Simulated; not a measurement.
All-electron atom: Eu in [Kr] 4d10 4f7 5s2 5p4 6s2 5f2 (not the ground configuration). Method: Dirac Kohn-Sham, PBE, spin-unpolarised, spherical densities, finite nucleus; open shells fill j = l - 1/2 first; Fermi nuclear charge, rms radius 5.1115 fm; computed with a radial shooting solver on a logarithmic mesh with Libxc functionals.

Normalised radial functions P(r) = r R(r) (large component), r in bohr:

r,5p1/2,5p3/2,6s1/2
0.001114,0.0032,0.0007,0.0184
0.001843,0.0059,0.0019,0.0273
0.003076,0.0114,0.0050,0.0393
0.005091,0.0226,0.0125,0.0529
0.008428,0.0454,0.0300,0.0632
0.01406,0.0895,0.0676,0.0581
0.02328,0.1578,0.1326,0.0201
0.03853,0.2223,0.2064,-0.0538
0.06379,0.1765,0.1922,-0.1020
0.1064,-0.0993,-0.0507,-0.0040
0.1762,-0.3277,-0.3155,0.1463
0.2916,0.0823,0.0128,-0.0251
0.4866,0.4801,0.4776,-0.2025
0.8056,-0.3193,-0.2049,0.2100
1.333,-0.9530,-0.9213,0.2293
2.207,-0.4919,-0.5449,-0.4615
3.683,-0.0642,-0.0839,-0.5795
6.097,-0.0013,-0.0022,-0.1465
10.09,0.0000,0.0000,-0.0070
16.84,0.0000,0.0000,0.0000
27.88,0.0000,0.0000,0.0000

5p1/2: eigenvalue -41.946 eV, 3 radial nodes at r = 0.0919, 0.274, 0.694 bohr, <r> = 1.50 bohr, 90 % of the charge inside 2.18 bohr. 5p3/2: eigenvalue -37.752 eV, 3 radial nodes at r = 0.0986, 0.289, 0.729 bohr, <r> = 1.59 bohr, 90 % of the charge inside 2.30 bohr. 6s1/2: eigenvalue -11.180 eV, 5 radial nodes at r = 0.0272, 0.108, 0.281, 0.652, 1.60 bohr, <r> = 3.31 bohr, 90 % of the charge inside 4.71 bohr.

Run time: the calculation behind this needed 3 s of wall time on one thread (processor not recorded).
